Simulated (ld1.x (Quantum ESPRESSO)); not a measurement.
**Scattering properties, TM potential for lanthanum (La)**

* Element: La (Z = 57)
* Generator: ld1.x (Quantum ESPRESSO) 7.5
* Type: norm-conserving Troullier–Martins (Kleinman–Bylander form)
* Functional: LDA (PZ)
* Relativity: scalar-relativistic
* Frozen core: [Xe]
* Valence charge: 3
* Reference configuration: 4f0 5d1 6s1.75 6p0.25
* Partial waves: 6s (bound): rc 3.95 bohr; 5d (bound): rc 2.90 bohr; 4f (bound, empty): rc 0.90 bohr; 6p (bound): rc 3.30 bohr
* Local potential: the p channel
* Core correction: a·sin(br)/r model core inside 0.70 bohr

The phase is arctan(r·u′/u) with u = r·R(r), unwrapped; energies in Ry, scanned from -2 to 5 Ry. A pole is an energy at which the radial function vanishes at the test radius. The pseudo phase is shifted by a multiple of π to meet the all-electron one at the reference energy, and phase errors are pseudo minus all-electron; the curves can meet again beyond the range given. Levels narrower than the energy grid can be missing from the lists of poles.

```json
{"channel": "s", "radius (bohr)": "4.32", "reference energy (Ry)": "-0.29", "poles, all-electron": "0.41, 3.79", "poles, pseudo": "0.40, 3.28", "unbroken range about the reference energy with phases within 0.05 rad": "below 1.3", "phase error 1 Ry above the reference energy (rad)": "-0.008"}
{"channel": "p", "radius (bohr)": "4.32", "reference energy (Ry)": "-0.11", "poles, all-electron": "-1.66, 1.03, 4.59", "poles, pseudo": "0.26, 1.65", "unbroken range about the reference energy with phases within 0.05 rad": "-1.6 to 0.0", "phase error 1 Ry above the reference energy (rad)": "-3.005"}
{"channel": "d", "radius (bohr)": "4.32", "reference energy (Ry)": "-0.25", "poles, all-electron": "-0.08, 2.25", "poles, pseudo": "-0.07, 2.98", "unbroken range about the reference energy with phases within 0.05 rad": "below 0.4", "phase error 1 Ry above the reference energy (rad)": "+0.282"}
{"channel": "f", "radius (bohr)": "4.32", "reference energy (Ry)": "-0.36", "poles, all-electron": "-0.34, 1.48, 4.12", "poles, pseudo": "-0.34, 2.79", "unbroken range about the reference energy with phases within 0.05 rad": "not even at the reference energy", "phase error 1 Ry above the reference energy (rad)": "+1.069"}
```

Note: ghost state, extra bound levels that the all-electron valence spectrum of the same l lacks: s at -54.5 eV. A true bound ghost makes a file unfit for plane-wave use.

Phases in the p channel:

| E (Ry) | all-electron | pseudo |
| --- | --- | --- |
| -2.00 | 1.378 | -1.752 |
| -1.52 | -1.748 | -1.785 |
| -1.04 | -1.827 | -1.844 |
| -0.56 | -1.967 | -1.982 |
| -0.08 | -2.755 | -2.757 |
| 0.40 | -4.431 | -6.434 |
| 0.88 | -4.674 | -7.678 |
| 1.36 | -4.778 | -7.809 |
| 1.84 | -4.886 | -7.877 |
| 2.32 | -5.175 | -7.934 |
| 2.80 | -7.145 | -8.010 |
| 3.28 | -7.661 | -8.202 |
| 3.76 | -7.771 | -9.937 |
| 4.24 | -7.825 | -10.792 |
| 4.72 | -7.863 | -10.921 |

Time and hardware: the run behind this took 6.4 s of wall time on one thread (processor not recorded).
